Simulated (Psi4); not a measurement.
BiBr3, triplet, at a GFN2-xTB geometry (such geometries of metal compounds can be far from the true shape) (a higher spin typed on purpose: for a closed-shell molecule this is an excited state) (core potentials on Bi).

Input for Psi4:
```
memory 2 GB

molecule mol {
0 3
  Bi   -0.009649    0.051965   -0.005793
  Br   -1.592504   -2.060240    0.193467
  Br   -0.610712    3.288912   -0.366632
  Br    2.226099   -1.351902    0.186903
}

set basis def2-svp
set reference uks
set scf_type pk
set puream true
set d_convergence 1e-8
set dft_radial_points 99
set dft_spherical_points 590

energy('pbe0')
print_variables()
```

Q: What is the computed nuclear repulsion energy (Psi4 with PBE0/def2-SVP)?

A: 854.5326 Eh

Q: Estimate the total energy that PBE0/def2-SVP returns for this input.

A: -7935.306329 Ha

Q: What <S^2> does PBE0/def2-SVP give?

A: 2.005

Q: Estimate the dipole moment that PBE0/def2-SVP returns for this input.

A: 4.67 D

Q: What is the computed number of basis functions (PBE0/def2-SVP)?

A: 122

These values belong to the state on which the SCF converged, which isn't shown to be the lowest.
